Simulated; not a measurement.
Problem. Coherent X-ray form factor from a spherical all-electron density. All-electron calculation, scalar-relativistic Kohn-Sham, LDA (Slater exchange, Perdew-Wang correlation), spin-polarised, spherical densities, finite nucleus; Fermi nuclear charge, rms radius of each element as measured or else 0.836 A^(1/3) + 0.57 fm. Program: a radial shooting solver on a logarithmic mesh with Libxc functionals.

| sin(theta)/lambda (1/angstrom) | f0 (electrons) |
|---|---|
| 0.05 | 82.666 |
| 0.1 | 79.304 |
| 0.15 | 75.106 |
| 0.2 | 70.860 |
| 0.25 | 66.838 |
| 0.3 | 63.076 |
| 0.4 | 56.258 |
| 0.5 | 50.344 |
| 0.6 | 45.307 |
| 0.8 | 37.374 |
| 1 | 31.282 |
| 1.25 | 25.265 |
| 1.5 | 20.787 |
| 2 | 15.634 |

The species is in the configuration that NIST lists as its ground one. Which atom or ion scatters so?

Solution. Neutral polonium, [Hg] 6p4. Extrapolating in s^2 from the first two rows gives f0(0) = 83.8, near the electron count 84; among species with that count, the fall with angle is slower the higher Z, and the table is that of Z = 84; from so few rows the species is fixed only to a neighbour or two.

Time and hardware: the run behind this took 1.9 s on one thread (processor not recorded).
